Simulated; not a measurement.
Reactions of C2H6GaGeN, SMILES `C#[C][GeH2][GaH][NH2]`.

Calculated with an electronic-structure code (gas phase, PBE0-D4/def2-TZVP geometries, no zero-point term in ΔE). CCSD(T)/CBS adds triple-zeta CCSD(T) − MP2 to the extrapolated MP2 energy (def2 sets, frozen cores). This one scheme is used for every species. DFT in def2-TZVPP. Elements past krypton have def2 core potentials. For Br, Ga, Ge, Sb outer-core shells are correlated without core-valence functions, which leaves a few kJ/mol of doubt a bond. Scalar relativity is left out up to krypton. One conformer a species, not always the lowest.

| reaction | PBE-D4 (kJ/mol) | ωB97M-V (kJ/mol) |
| --- | --- | --- |
| `C#[C][GeH2][GaH][NH2]` + H₂O → `C#[C][GeH2][OH]` + `[NH2][GaH2]` | 31 | 17 |
| `C#[C][GeH2][GaH][NH2]` + `C#CC` → `C#[C][GeH2][C]#C` + `[CH3][GaH][NH2]` | 33 | 17 |
| `C#[C][GeH2][GaH][NH2]` + stibine → `C#[C][GeH2][SbH2]` + `[NH2][GaH2]` | -9 | -10 |
| `C#[C][GeH2][GaH][NH2]` + NH₃ → `C#[C][GeH2][NH2]` + `[NH2][GaH2]` | 48 | 35 |
| `C#[C][GeH2][GaH][NH2]` + HBr → `[NH2][GaH][Br]` + `C#[C][GeH3]` | -84 | -98 |

(1) Give the CCSD(T)/CBS values in the same order. (Best estimate.)

Largest T1 diagnostic: 0.014, for `[NH2][GaH2]`.

Answers

(1) The program gave: 25, 12, -11, 41, -95 kJ/mol.

Wall times of runs on species here: PBE0-D4/def2-TZVP vibrational analysis (13 runs), 0.8 s to 2.4 min each. They ran on 2 to 4 threads of various AMD EPYC and Arm Neoverse processors (where recorded). Some shared hosts; development build.
